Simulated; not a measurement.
Db2+, 103 electrons, occupied as [Rn] 5f14 6d2 7s1. All-electron calculation, Dirac Kohn-Sham, Slater X-alpha with alpha = 0.626, spin-unpolarised, spherical densities, finite nucleus; open shells fill j = l - 1/2 first; Fermi nuclear charge, rms radius 5.96 fm (estimated from 0.836 A^(1/3) + 0.57 fm). Program: a radial shooting solver on a logarithmic mesh with Libxc functionals.

Normalised radial functions P(r) = r R(r) (large component), r in bohr:

r           5f7/2
0.00267    0.0000
0.003647   0.0000
0.004983   0.0000
0.006807   0.0001
0.0093     0.0002
0.0127     0.0007
0.01736    0.0021
0.02371    0.0062
0.03239    0.0172
0.04426    0.0446
0.06046    0.1055
0.0826     0.2215
0.1128     0.3976
0.1542     0.5759
0.2106     0.6035
0.2877     0.3086
0.3931    -0.2975
0.537     -0.9049
0.7336    -1.1407
1.002     -0.9579
1.369     -0.5987
1.871     -0.2880
2.555     -0.1043
3.491     -0.0263
4.769     -0.0040
6.516     -0.0003
8.901     0.0000

5f7/2: eigenvalue -35.866 eV, 1 radial node at r = 0.342 bohr, <r> = 0.920 bohr, 90 % of the charge inside 1.44 bohr.

The calculation behind this took 0.27 s on one thread (processor not recorded).
